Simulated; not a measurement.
Reactions of `[SiH3][S][GaH][SiH3]`.

Gas-phase electronic energies from the program, PBE0-D4/def2-TZVP geometries. CCSD(T)/CBS is the MP2 limit (def2-TZVPP, def2-QZVPP) plus CCSD(T) − MP2 in def2-TZVPP, frozen cores. This one scheme is used for every species. Functionals use def2-TZVPP. Elements past krypton have def2 core potentials. For As, Ga, In outer-core shells are correlated without core-valence functions, which leaves a few kJ/mol of doubt a bond. Scalar relativity is left out up to krypton. One conformer a species, not always the lowest.

| reaction | B2PLYP (kJ/mol) | PBE-D4 (kJ/mol) |
| --- | --- | --- |
| `[SiH3][S][GaH][SiH3]` + `[CH3][In]([OH])[F]` → `[CH3][In]([F])[O][SiH3]` + `[SiH3][GaH][SH]` | -51 | -30 |
| `[SiH3][S][GaH][SiH3]` + `O[SiH](Cl)Cl` → `[SiH3]O[SiH](Cl)Cl` + `[SiH3][GaH][SH]` | -48 | -29 |
| `[SiH3][S][GaH][SiH3]` + `C#C[SiH2]S` → `C#C[SiH2]S[SiH3]` + `[SiH3][GaH][SH]` | -4 | -8 |
| `[SiH3][S][GaH][SiH3]` + `CC(N)S` → `CC(S)N[SiH3]` + `[SiH3][GaH][SH]` | 2 | 8 |
| `[SiH3][S][GaH][SiH3]` + H₂ → `[SiH3][GaH2]` + `[SiH3]S` | 91 | 100 |
| `[SiH3][S][GaH][SiH3]` + `O[AsH2]` → `[SiH3]O[AsH2]` + `[SiH3][GaH][SH]` | -38 | -20 |
| `[SiH3][S][GaH][SiH3]` + `C=C([SiH3])[SiH3]` → `[SiH3]C=C([SiH3])[SiH3]` + `[SiH3][GaH][SH]` | 72 | 67 |

**Question.** Give the CCSD(T)/CBS values in the same order. (Estimate.)

**Answer.** The calculation gave: -46, -43, -5, 6, 102, -31, 73 kJ/mol.

Largest T1 diagnostic: 0.016, for `[CH3][In]([OH])[F]`.

Wall times of runs on species here: PBE0-D4/def2-TZVP vibrational analysis (12 runs), 0.15 s to 3.2 min each. They ran on 2 to 4 threads of various Arm Neoverse and Intel Xeon processors (where recorded), plus one NVIDIA H100 GPU for one of the runs. Some shared hosts and GPUs; development build.
